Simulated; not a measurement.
The numbers below are computed, except where a source is named.
Species: Ag. Configuration: [Kr] 4d10 5s1 (the NIST ground configuration). Level of theory: scalar-relativistic Kohn-Sham, PBE, spin-unpolarised, spherical densities, finite nucleus; Fermi nuclear charge, rms radius 4.5454 fm (a radial shooting solver on a logarithmic mesh with Libxc functionals).

Unscreened Slater integrals over Kohn-Sham orbitals (cm^-1).

| integral | value |
|---|---|
| F0(5s,5s) | 62878 |
| F0(5s,4d) | 78683 |
| G2(5s,4d) | 12796 |
| F0(5s,4p) | 81552 |
| G1(5s,4p) | 3962.8 |
| F0(5s,4s) | 82071 |
| G0(5s,4s) | 2554.3 |
| F0(4d,4d) | 142260 |
| F2(4d,4d) | 68906 |
| F4(4d,4d) | 44474 |
| F0(4d,4p) | 164130 |
| F2(4d,4p) | 78794 |
| G1(4d,4p) | 98421 |
| G3(4d,4p) | 59780 |
| F0(4d,4s) | 169270 |
| G2(4d,4s) | 71588 |
| F0(4p,4p) | 197450 |
| F2(4p,4p) | 103300 |
| F0(4p,4s) | 206190 |
| G1(4p,4s) | 139710 |
| F0(4s,4s) | 216310 |

Cost: the run behind this took 0.13 s (wall time) on one thread (processor not recorded).
